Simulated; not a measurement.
```yaml
crystal:
  periodic: [false, false, false]
  atoms:
    - {symbol: C, position_ang: [-1.724393, 1.683536, -0.733561]}
    - {symbol: N, position_ang: [-0.600826, 1.214367, -0.484652]}
    - {symbol: Al, position_ang: [0.958760, 0.509251, -0.125878]}
    - {symbol: Si, position_ang: [0.932380, -1.787068, 0.715136]}
    - {symbol: H, position_ang: [-2.198696, 1.587559, -1.722128]}
    - {symbol: H, position_ang: [-2.316948, 2.226951, 0.018151]}
    - {symbol: H, position_ang: [2.227712, 1.421703, -0.377843]}
    - {symbol: H, position_ang: [1.709671, -2.701618, -0.171076]}
    - {symbol: H, position_ang: [1.548374, -1.878702, 2.070821]}
    - {symbol: H, position_ang: [-0.452934, -2.326979, 0.813931]}
basis:
  gaussian: {orbitals: def2-mTZVPP}
hamiltonian: {xc: {name: HF}}
correlation: {active_space: {window: {electrons: 3, orbitals: 2}}}
accuracy: high
```

```sh
$ dft run in.yaml --threads 2 --pin off --events-out ev --progress --plain --max-ram 4352MiB
```

Output, abridged:

```
Functional definition: HF
2540 factors; integrals over basis functions are off by at most 1.7e-8 eV
mean field evaluation 1: about -17049.4754 eV, gradient 3.8e1 eV
mean field evaluation 2: about -17049.5309 eV, gradient 3.8e1 eV
mean field evaluation 4: about -17053.0480 eV, gradient 3.7e0 eV
mean field evaluation 8: about -17053.1167 eV, gradient 2.5e-1 eV
mean field evaluation 16: about -17053.1173 eV, gradient 2.3e-8 eV
mean field -17053.11731895 eV, -626.6905024533 hartree, gradient 2.2e-8 eV, S^2 0.000000; 0 other end points of the search recorded, 0 dependent functions left out
reference -17053.11731895 eV, -626.6905024533 hartree; 23, 23 occupied and 99, 99 virtual orbitals, 2540 factors
Error: 3 electrons in 2 orbitals form no window around the highest filled level of the reference
```

**Question.** Something in this input is off. What?

**Answer.** The active space doesn't fit the electrons. The run stopped with an error.

The run that failed lasted 2.8 s of wall time on 2 threads of Intel Xeon 6975P-C. The host was shared, so the time is rough. The program was a development build.
